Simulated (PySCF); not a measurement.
Two species compared at the same levels of theory.

First species: C8H14NP.
Geometry (GFN2-xTB, Å), atoms numbered from 1 in this order:
```xyz
24
C8H14NP angstrom
C      1.985   -1.182    0.430
C      1.624    0.207    0.012
C      2.586    1.156   -0.200
P      1.933    2.699   -0.706
C      0.382    1.986   -0.605
N      0.359    0.679   -0.228
C     -0.897   -0.060   -0.028
C     -1.163   -0.192    1.477
C     -2.082    0.691   -0.650
C     -0.825   -1.435   -0.710
H      1.904   -1.881   -0.401
H      3.023   -1.176    0.756
H      1.380   -1.546    1.256
H      3.636    0.964   -0.069
H     -0.528    2.508   -0.821
H     -2.097   -0.722    1.642
H     -0.368   -0.733    1.983
H     -1.237    0.795    1.928
H     -2.975    0.078   -0.550
H     -1.915    0.878   -1.708
H     -2.277    1.631   -0.142
H     -0.308   -2.167   -0.102
H     -0.322   -1.350   -1.671
H     -1.831   -1.808   -0.887
```

Second species: C₈H₁₄NP.
InChI=1S/C8H14NP/c9-6-7-10-8-4-2-1-3-5-8/h8,10H,1-5,7H2

Levels: PBE0/pcSseg-1 for HOMO energy, LUMO energy and HOMO–LUMO gap. Geometries: GFN2-xTB. Each structure is a single optimised conformer of the isolated species, non-relativistic unless stated; the electronic structure was computed with PySCF and density fitting.

The conformers computed, where there is a choice (atom-mapped SMILES and torsion angles):
- `[CH3:1][c:2]1[cH:3][p:4][cH:5][n:6]1[C:7]([CH3:8])([CH3:9])[CH3:10]`: C5–N6–C7–C8 -103°

The conformers of `N#CCPC1CCCCC1` aren't listed.

Values for the first species:

* HOMO energy: -5.93 eV
* LUMO energy: 0.14 eV
* HOMO–LUMO gap: 6.07 eV

(1) Estimate the same properties for the second species, and the change in each.

Results:

(1) 
| property | first | second | second less first |
| --- | --- | --- | --- |
| HOMO energy | -5.93 eV | -7.23 eV | -1.30 eV |
| LUMO energy | 0.14 eV | 0.24 eV | +0.10 eV |
| HOMO–LUMO gap | 6.07 eV | 7.47 eV | +1.40 eV |

Time and hardware: of two timed runs behind this (PBE0/pcSseg-1 NMR shielding; inputs of 24 atoms), the shorter needed 45 s of wall time and the longer 60 s, on one thread of Arm Neoverse V1 or Intel Xeon 6975P-C. The hosts were shared with other jobs.
